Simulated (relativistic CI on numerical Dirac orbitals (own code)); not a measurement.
## Energy levels of Rf⁸⁷⁺

Calculated at this level of theory: Dirac-Coulomb-Breit CI, orbitals from a KLI potential per configuration, model QED (radiative potential, 1s self-energy scaled to tabulated hydrogen-like ionisation energies), unscaled Slater integrals (own radial code, finite nucleus).

CI space (outside the closed core [Ne]): 3s2 3p5, 3s2 3p4 3d, 3s 3p6, 3s 3p5 3d, 3s 3p4 3d2, 3p6 3d, 3s2 3p4 4s, 3s2 3p3 3d 4p, 3s2 3p4 4p, 3s 3p4 3d 4s, 3p6 4s, 3s2 3p4 4d, 3s2 3p3 3d 4s, 3s2 3p2 3d2 4s, 3s 3p3 3d2 4s, 3s2 3p2 3d 4s2, 3s2 3p2 3d 4s 4p, 3s2 3p2 3d 4s 4d. Double excitations out of closed p, d and f shells are left out; levels of such configurations are missing from the list, as are those of other unlisted configurations, and high levels can miss mixing partners.

The lowest level is 3s2 3p5 2P°_3/2, with 100 % of that term; Hund's rules for 3s2 3p5 give 2P° with J = 3/2, in agreement.

| No. | Configuration | Term | J | E (eV) | % | Landé g | Lifetime (s) |
| --- | --- | --- | --- | --- | --- | --- | --- |
| 1 | 3s2 3p5 | 2P° | 3/2 | 0.00 | 100 | 1.305 |  |
| 2 | 3p4(1D) 3d | 2D | 3/2 | 364.12 | 34 | 1.160 | 1.45e-10 |
| 3 | 3p4(3P) 3d | 4D | 5/2 | 374.89 | 31 | 1.124 | 4.65e-11 |
| 4 | 3p4(3P) 3d | 4P | 1/2 | 376.33 | 53 | 1.791 | 1.57e-11 |
| 5 | 3p4(3P) 3d | 2F | 7/2 | 376.34 | 38 | 1.079 | 3.63e-02 |
| 6 | 3p4(1S) 3d | 2D | 3/2 | 410.89 | 66 | 0.807 | 8.92e-11 |
| 7 | 3p4(1D) 3d | 2F | 7/2 | 745.27 | 49 | 1.229 | 3.45e-09 |
| 8 | 3p4(3P) 3d | 4F | 9/2 | 747.52 | 67 | 1.233 | 3.51e-09 |
| 9 | 3p4(3P) 3d | 2P | 1/2 | 763.57 | 64 | 1.055 | 1.04e-12 |
| 10 | 3p4(1S) 3d | 2D | 5/2 | 794.58 | 55 | 1.189 | 3.06e-11 |
| 11 | 3p4(3P) 3d | 2P | 3/2 | 806.16 | 45 | 1.191 | 2.84e-13 |
| 12 | 3p4(3P) 3d | 2D | 5/2 | 813.06 | 65 | 1.188 | 2.12e-13 |
| 13 | 3s2 3p5 | 2P° | 1/2 | 1944.38 | 100 | 0.623 | 5.78e-12 |
| 14 | 3s 3p6 | 2S | 1/2 | 2269.19 | 54 | 1.483 | 5.51e-14 |
| 15 | 3p4(3P) 3d | 4D | 1/2 | 2293.60 | 63 | 0.614 | 1.51e-13 |
| 16 | 3p4(3P) 3d | 4F | 3/2 | 2305.11 | 37 | 0.873 | 9.37e-12 |
| 17 | 3p4(3P) 3d | 4F | 5/2 | 2314.25 | 51 | 0.958 | 5.26e-13 |
| 18 | 3p4(1D) 3d | 2G | 7/2 | 2314.64 | 60 | 0.979 | 2.61e-11 |
| 19 | 3p4(3P) 3d | 2D | 5/2 | 2368.35 | 41 | 1.098 | 1.47e-14 |
| 20 | 3p4(1D) 3d | 2D | 3/2 | 2375.05 | 34 | 1.180 | 1.41e-14 |
| 21 | 3p4(1D) 3d | 2P | 1/2 | 2397.21 | 31 | 1.703 | 5.80e-15 |
| 22 | 3s 3p5 3d | 4P° | 1/2 | 2645.45 | 87 | 2.294 | 1.74e-14 |
| 23 | 3s 3p5 3d | 4P° | 3/2 | 2662.85 | 45 | 1.357 | 1.73e-14 |
| 24 | 3s 3p5 3d | 4D° | 5/2 | 2671.40 | 40 | 1.185 | 1.66e-14 |
| 25 | 3s 3p5 3d | 2F° | 7/2 | 2671.41 | 49 | 1.174 | 1.74e-14 |
| 26 | 3p4(3P) 3d | 4D | 7/2 | 2676.84 | 47 | 1.286 | 1.43e-11 |
| 27 | 3p4(3P) 3d | 2P | 3/2 | 2691.40 | 50 | 1.288 | 1.32e-11 |
| 28 | 3p4(1D) 3d | 2G | 9/2 | 2695.17 | 67 | 1.155 | 2.60e-11 |
| 29 | 3p4(3P) 3d | 2F | 5/2 | 2697.47 | 45 | 1.099 | 1.52e-11 |
| 30 | 3p4(1D) 3d | 2D | 5/2 | 2707.00 | 49 | 1.264 | 1.75e-11 |

Energies count from the lowest computed level; ° marks odd parity; lifetimes are radiative, by E1, M1, E2, M2, E3 decay to levels of this space only. Percentages are summed over parent terms; the parents shown are those of the largest component, closed shells are left out there.

The mean weight of the leading LS term, summed over parents, in these 30 levels is 54 %, and that of the leading jj configuration (from the same eigenvectors) 97 %, so jj coupling describes them better and the LS labels are nominal.

At this charge energies of transitions that change n are usually good to better than 1 %, and those within a shell (Δn = 0) to a few per cent.

LS names give the leading component of a level, which can be under half, so a name can repeat, a term be missing and a line seem to break the LS rules.

Timing: the run behind this needed 2.1 s of wall time on one thread of Arm Neoverse N1. The host was shared with other jobs, which can slow a run.
